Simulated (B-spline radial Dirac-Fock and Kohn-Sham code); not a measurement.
**X-ray scattering factor of Pu**

System: atomic plutonium, configuration [Rn] 5f6 7s2.

These are calculated numbers from a radial atomic solver; the model is relativistic Hartree-Fock (Dirac-Fock) wave functions, averaged over the configuration. f₀ is the Fourier transform of the spherical electron density, S the Waller-Hartree incoherent function, and s = sin θ/λ.

| s (Å⁻¹) | f₀ | S | tabulated f₀ | tabulated S |
| --- | --- | --- | --- | --- |
| 0 | 94.000 | 0.000 | 93.983 | 0.000 |
| 0.05 | 92.268 | 2.245 | 92.288 | 2.424 |
| 0.1 | 88.395 | 5.865 | 88.407 | 5.774 |
| 0.15 | 83.925 | 9.284 | 83.949 | 9.089 |
| 0.2 | 79.298 | 12.441 | 79.361 | 12.288 |
| 0.25 | 74.714 | 15.317 | 74.770 | 15.254 |
| 0.3 | 70.366 | 18.047 | 70.396 | 18.039 |
| 0.35 | 66.375 | 20.652 | 66.392 | 20.620 |
| 0.4 | 62.764 | 23.083 | 62.785 | 23.007 |
| 0.45 | 59.501 | 25.328 | 59.531 | 25.217 |
| 0.5 | 56.536 | 27.425 | 56.564 | 27.315 |
| 0.6 | 51.306 | 31.332 | 51.297 | 31.301 |
| 0.7 | 46.803 | 34.964 | 46.762 | 35.059 |
| 0.8 | 42.888 | 38.334 | 42.859 | 38.580 |
| 0.9 | 39.471 | 41.455 | 39.482 | 41.840 |
| 1 | 36.467 | 44.327 | 36.509 | 44.812 |
| 1.1 | 33.792 | 46.932 | 33.836 | 47.469 |
| 1.2 | 31.376 | 49.259 | 31.396 | 49.834 |
| 1.4 | 27.138 | 53.185 | 27.093 | 53.847 |
| 1.6 | 23.563 | 56.453 | 23.517 | 57.222 |
| 1.8 | 20.628 | 59.354 | 20.645 | 60.226 |
| 2 | 18.316 | 62.020 | 18.405 | 62.956 |
| 2.5 | 14.679 | 67.893 | 14.764 | 68.849 |
| 3 | 12.588 | 72.607 | 12.534 | 73.494 |
| 3.5 | 10.839 | 76.149 | 10.773 | 77.035 |
| 4 | 9.189 | 78.795 | 9.229 | 79.714 |
| 5 | 6.652 | 82.538 | 6.768 | 83.426 |
| 6 | 5.299 | 85.135 | 5.185 | 85.937 |

Tabulated f₀: the analytical fit of Waasmaier and Kirfel, Acta Cryst. A51, 416 (1995); tabulated S: Hubbell et al., J. Phys. Chem. Ref. Data 4, 471 (1975). These are calculations too.

f₀ starts at the number of electrons, 94, and has fallen to half at s ≈ 0.70 Å⁻¹. The sum of ⟨r²⟩ over the electrons is 103.2 bohr². It fixes the forward electron scattering factor, f_e(0) = (a₀/3)Σ⟨r²⟩ = 18.211 Å.
